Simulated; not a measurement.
A set of 12 reactions (group exchange), with CCSD(T)/CBS values in kJ/mol:

```json
{"reaction": "`B[Se][CH2][AlH][SH]` + `F[SiH3]` → `B[Se][SiH2]F` + `[CH3][AlH][SH]`", "ΔE": "-85.5"}
{"reaction": "`C[Se][Se][SiH3]` + `O[SiH3]` → `O[SiH2][Se][SiH3]` + `C[SeH]`", "ΔE": "-58.6"}
{"reaction": "`C/N=C\\CCl` + `[NH2][GeH2][Cl]` → `[CH3][GeH]([NH2])[Cl]` + `N=CCCl`", "ΔE": "-79.4"}
{"reaction": "`O[Si](O)(F)[SeH]` + `[SiH3]S` → `S[SiH2][SeH]` + `O[SiH](O)F`", "ΔE": "-8.3"}
{"reaction": "`[SiH3][O][GaH2]` + `BO` → `O[BH][GaH2]` + `O[SiH3]`", "ΔE": "110.2"}
{"reaction": "`[GeH3][C]1=CC1` + `BCO` → `B[CH](O)[GeH3]` + `C1=CC1`", "ΔE": "14.1"}
{"reaction": "`B[Se][CH2][AlH][SH]` + `C[SiH3]` → `C[SiH2][CH2][AlH][SH]` + `B[SeH]`", "ΔE": "-37.2"}
{"reaction": "`CC(C)C(=O)CC(=O)C(C)(C)C` + `CC(C)C` → `CC(C)(C)C(=O)CC(=O)C(C)(C)C` + `CCC`", "ΔE": "7.0"}
{"reaction": "`O[SiH](O)/C=C\\[SiH2]F` + `O[SiH3]` → `O[SiH2]/C=C\\[SiH](O)O` + `F[SiH3]`", "ΔE": "1.2"}
{"reaction": "`[CH3][Ga]([NH2])[CH2]F` + CH₄ → `[CH3][Ga]([CH3])[NH2]` + `CF`", "ΔE": "-14.1"}
{"reaction": "`[OH][GeH2][SiH3]` + `ClBCl` → `[SiH3][GeH2][B](Cl)Cl` + H₂O", "ΔE": "8.2"}
{"reaction": "`[CH3][GeH]([OH])[F]` + `BO` → `[CH3][GeH]([OH])[BH]O` + H–F", "ΔE": "100.7"}
```

Calculated with an electronic-structure code (gas phase, PBE0-D4/def2-TZVP geometries, no zero-point term in ΔE). CCSD(T)/CBS adds triple-zeta CCSD(T) − MP2 to the extrapolated MP2 energy (def2 sets, frozen cores). This one scheme is used for every species. Double bonds are as drawn, so ΔE can hold a change between cis and trans. Functionals use def2-TZVPP. B3LYP here is the variant with VWN-RPA as its local correlation; programs differ in this. For Ga, Ge, Se outer-core shells are correlated without core-valence functions, which leaves a few kJ/mol of doubt a bond. Scalar relativity is left out up to krypton. Each species was taken in one conformer, which may not be the lowest. Close contacts that the SMILES don't draw, and that count in the energies: O···B 1.68 Å in `BCO`.

Problem. Give the mean, mean absolute and largest difference (level minus CCSD(T)/CBS, kJ/mol) for: B3LYP-D4, ωB97X-V, ωB97M-V, B2PLYP, PBE, PBE0, HF/def2-TZVPP, SCS-MP2/def2-TZVPP, CCSD/def2-TZVPP, CCSD(T)/def2-TZVPP, HF/def2-QZVPP, MP2/def2-QZVPP, MP2/CBS(def2), CCSD/CBS(def2). (Estimate.)

Solution. The program gave:
```tsv
level	mean	mean absolute	largest
B3LYP-D4	2.6	5.3	10.0
ωB97X-V	2.9	4.3	13.1
ωB97M-V	1.4	3.6	10.1
B2PLYP	4.0	5.8	16.8
PBE	0.4	5.8	-15.9
PBE0	0.0	4.4	-11.8
HF/def2-TZVPP	7.4	14.5	38.4
SCS-MP2/def2-TZVPP	4.8	5.3	15.3
CCSD/def2-TZVPP	2.1	3.2	10.8
CCSD(T)/def2-TZVPP	2.0	2.4	7.1
HF/def2-QZVPP	8.0	15.1	41.0
MP2/def2-QZVPP	1.0	2.8	9.4
MP2/CBS(def2)	-0.1	2.4	6.9
CCSD/CBS(def2)	0.1	1.9	-5.0
```

The largest T1 diagnostic in the set is 0.014, for `O[BH][GaH2]` (customary mark 0.02).

CCSD(T)/CBS is a level of theory with its own doubt, and the functionals carry their triple-zeta basis error, so these figures describe this set and don't rank the functionals.

Wall times of runs on species here (2 to 33 atoms): PBE0-D4/def2-TZVPP single point (43 runs), 0.15 to 7.5 s each on 2 to 11 threads, plus one NVIDIA H100 GPU for 5 of the runs; B97M-V/def2-TZVPP single point (32 runs), 0.45 to 14 s each on 2 to 11 threads, plus one NVIDIA H100 GPU for 2 of the runs; wB97M-V/def2-TZVPP single point (43 runs), 0.55 to 20 s each on 2 to 11 threads, plus one NVIDIA H100 GPU for 5 of the runs; CCSD(T)/def2-QZVPP single point (10 runs), 0.75 s to 3.2 min each on 2 threads, plus one NVIDIA H100 GPU for 3 of the runs; PBE0-D4/def2-TZVP relaxation (42 runs), 0.76 s to 3 min each on 2 to 11 threads, plus one NVIDIA H100 GPU for 5 of the runs; PBE0-D4/def2-TZVP vibrational analysis (30 runs), 0.8 s to 3 min each on 2 to 4 threads. They ran on various AMD EPYC, Arm Neoverse and Intel Xeon processors (where recorded). Some hosts and some GPUs were shared, so the times are rough. The program was a development build.
